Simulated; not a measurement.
Consider the formal exchange of groups at a B–O bond: `OB(F)O[SiH3]` + `BC` → `BCB(O)F` + silanol.

Isolated molecules relaxed with PBE0-D4/def2-TZVP; ΔE leaves out vibrations. CCSD(T)/CBS is the MP2 limit (def2-TZVPP, def2-QZVPP) plus CCSD(T) − MP2 in def2-TZVPP, frozen cores. This one scheme is used for every species. Functionals use def2-TZVPP. B3LYP here is the variant with VWN-RPA as its local correlation; programs differ in this. One conformer a species, not always the lowest.

`OB(F)O[SiH3]`:

```xyz
9

O    -1.211   -0.241   -1.259
B    -0.440   -1.084   -0.522
F    -0.532   -2.403   -0.703
O     0.425   -0.611    0.397
Si    0.796    0.928    0.877
H    -1.787   -0.694   -1.879
H     1.831    0.800    1.929
H    -0.409    1.597    1.427
H     1.327    1.708   -0.268
```

`BC`:

Cartesian coordinates in Å:
```
B 0.604 0.054 0.636
C -0.501 -0.091 -0.438
H 0.553 0.925 1.459
H 1.568 -0.658 0.629
H -1.481 0.295 -0.153
H -0.148 0.563 -1.257
H -0.596 -1.087 -0.876
```

`BCB(O)F`:

Cartesian coordinates in Å:
```
B 0.667 -1.237 0.062
C -0.163 -0.146 0.772
B -0.119 1.132 -0.162
O -0.742 1.228 -1.359
F 0.577 2.198 0.214
H 0.194 -1.847 -0.858
H 1.804 -1.457 0.364
H 0.210 0.132 1.758
H -1.219 -0.435 0.825
H -1.209 0.431 -1.615
```

`O[SiH3]`:

```xyz
6

O     0.400    1.200    0.203
Si   -0.265   -0.277   -0.096
H     1.320    1.232    0.466
H     0.436   -0.982   -1.204
H    -1.673   -0.019   -0.475
H    -0.218   -1.154    1.106
```

Task: Is it downhill or uphill in electronic energy at CCSD(T)/CBS, and by how much? (Best estimate.)

Result: The calculation gave: Uphill: ΔE = +1.16 eV.

Task: What do these levels give: LDA (SPW92), BLYP-D4, PBE0-D4, B3LYP-D4, PBE, RPA@PBE/def2-TZVPP, HF/def2-SVP, MP2/def2-SVP, CCSD(T)/def2-SVP, HF/def2-TZVPP, SCS-MP2/def2-TZVPP, CCSD(T)/def2-TZVPP? (An estimate is asked.)

Result: the program gave: LDA (SPW92) 1.08, BLYP-D4 1.17, PBE0-D4 1.13, B3LYP-D4 1.22, PBE 1.06, RPA@PBE/def2-TZVPP 1.16, HF/def2-SVP 1.53, MP2/def2-SVP 1.33, CCSD(T)/def2-SVP 1.33, HF/def2-TZVPP 1.43, SCS-MP2/def2-TZVPP 1.21, CCSD(T)/def2-TZVPP 1.18 eV.

Largest T1 diagnostic among the species: 0.013.

From PBE to PBE0 (25 % exact exchange), in def2-TZVPP and without D4, ΔE moves by +0.07 eV. In def2-TZVPP, CCSD(T) changes the Hartree–Fock value by −0.25 eV (the triples alone add −0.04 eV) and MP2 changes it by −0.26 eV.

Wall times of runs on species here (6 to 10 atoms): PBE0-D4/def2-TZVPP single point (4 runs), 1 to 6 s each; CCSD(T)/def2-SVP single point (4 runs), 0.4 to 10 s each; B3LYP-D4/def2-TZVPP single point (4 runs), 1.2 to 10 s each; MP2/def2-QZVPP single point (3 runs), 4.3 to 42 s each; PBE0-D4/def2-TZVP relaxation (4 runs), 6 to 56 s each; PBE0-D4/def2-TZVP vibrational analysis (4 runs), 22 s to 4.2 min each. They ran on 2 threads of Intel Xeon Platinum 8581C (where recorded). Some hosts were shared, so the times are rough. The program was a development build.
